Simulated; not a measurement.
Reactions of C2H3BF2O (`FB(F)C1CO1`).

Gas-phase electronic energies from the program, PBE0-D4/def2-TZVP geometries. CBS: MP2 limit from def2 TZ/QZ plus the TZ coupled-cluster correction, frozen cores. This one scheme is used for every species. Functionals use def2-TZVPP. Elements past krypton have def2 core potentials. For I outer-core shells are correlated without core-valence functions, which leaves a few kJ/mol of doubt a bond. One conformer a species, not always the lowest.

```tsv
reaction	CCSD(T)/CBS(def2) (kcal/mol)
`FB(F)C1CO1` + `N[SiH3]` → `FB(F)N[SiH3]` + `C1CO1`	-25.4
`FB(F)C1CO1` + CH₃SH → `CSB(F)F` + `C1CO1`	-13.5
`FB(F)C1CO1` + `C1CC1` → `FB(F)C1CC1` + `C1CO1`	-5.2
`FB(F)C1CO1` + CH₃NH₂ → `NCC1CO1` + `FBF`	4.8
`FB(F)C1CO1` + `OCF` → `OC(F)B(F)F` + `C1CO1`	?
`FB(F)C1CO1` + HI → `IC1CO1` + `FBF`	?
```

(1) Fill in the missing values. (Best estimate.)

Largest T1 diagnostic: 0.013, for `FBF`.

Results:

(1) Computed: `FB(F)C1CO1` + `OCF` → `OC(F)B(F)F` + `C1CO1`: +7.3 kcal/mol; `FB(F)C1CO1` + HI → `IC1CO1` + `FBF`: +10.6 kcal/mol.

Wall times of runs on species here: PBE0-D4/def2-TZVP vibrational analysis (13 runs), 3.6 s to 2.6 min each. They ran on 2 to 4 threads of various AMD EPYC, Arm Neoverse and Intel Xeon processors (where recorded), plus one NVIDIA H100 GPU for one of the runs. Some shared hosts and GPUs; development build.
